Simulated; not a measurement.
The numbers below are computed, except where a source is named.
All-electron atom: K I in [Ar] 4s1 (the NIST ground configuration). Code: a radial shooting solver on a logarithmic mesh with Libxc functionals. Model: Dirac Kohn-Sham, LDA (Slater exchange, Perdew-Wang correlation), spin-unpolarised, spherical densities, point nucleus; speed of light set to 411.108 atomic units (3 times the physical value, a model run).

Radial electron density D(r) = 4 pi r^2 rho(r):

r (bohr),D(r) (e/bohr)
0.005286,1.304
0.006056,1.662
0.006938,2.110
0.008013,2.700
0.00918,3.390
0.01052,4.229
0.01215,5.301
0.01392,6.505
0.01607,7.995
0.01841,9.603
0.0211,11.39
0.02436,13.43
0.02791,15.43
0.03198,17.39
0.03693,19.28
0.04231,20.75
0.04848,21.73
0.05598,22.12
0.06414,21.80
0.07348,20.85
0.08487,19.36
0.09723,17.80
0.1114,16.51
0.1286,15.84
0.1474,16.16
0.1689,17.41
0.195,19.43
0.2234,21.36
0.258,22.63
0.2956,22.45
0.3387,20.65
0.3911,17.22
0.4481,13.25
0.5134,9.495
0.5929,6.645
0.6793,5.406
0.7783,5.400
0.8988,6.083
1.03,6.650
1.18,6.645
1.363,5.889
1.561,4.676
1.788,3.324
2.065,2.070
2.366,1.216
2.711,0.6953
3.131,0.4193
3.587,0.3102
4.143,0.2604
4.746,0.2243
5.438,0.1802
6.28,0.1263
7.195,0.07838
8.243,0.04157
9.519,0.01755
10.91,0.006371
12.49,0.001871
14.43,0.0003973

D(r) has 3 maxima, at r = 0.0560, 0.273, 1.11 bohr, and minima at 0.132, 0.724 bohr, inside which lie 2.16, 10.36 electrons.

Cost: the calculation behind this took 0.08 s on one thread (processor not recorded).
